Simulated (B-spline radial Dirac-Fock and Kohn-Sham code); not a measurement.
How the binding energies of Co⁵⁺ add up

System: cobalt as Co⁵⁺ in the configuration [Ar] 3d4, inside a Watson sphere of charge -5 and radius 2.7 Å (a model of the Madelung potential; inside it an electron's potential energy is raised by 26.7 eV); nuclear rms radius 3.7875 fm (A = 59).

Method: relaxed Dirac-Fock hole states (ΔSCF) with Breit and QED corrections and a finite nucleus. Computed with a radial finite-basis atomic code. Correlation energy is missing from these numbers. Energies are counted from the vacuum level.

All terms are in eV, carry their sign (relaxation lowers the binding energy) and add up to the binding energy; ⟨r⟩ is the mean radius of the orbital in the initial state.

```csv
subshell,−ε (Koopmans),relaxation,Breit,QED,binding energy,⟨r⟩ (bohr)
K,7843.5,-37.32,-8.79,-4.09,7793.3,0.056
L1,1030.7,-14.18,-0.59,-0.41,1015.5,0.254
L2,898.1,-15.86,-1.02,0.06,881.2,0.222
L3,883.0,-15.64,-0.65,0.02,866.8,0.225
M1,183.9,-2.40,-0.07,-0.07,181.3,0.750
M2,140.4,-2.34,-0.12,0.01,137.9,0.773
M3,138.2,-2.28,-0.06,0.00,135.9,0.780
"M4,5",75.30,-2.10,0.01,0.00,73.21,0.826
```

For the deepest level, K (1s), the Breit terms make up -0.113 % of the binding energy, QED -0.052 % and orbital relaxation -0.479 %.

Spin-orbit splittings: 2p 14.48 eV, 3p 2.03 eV.
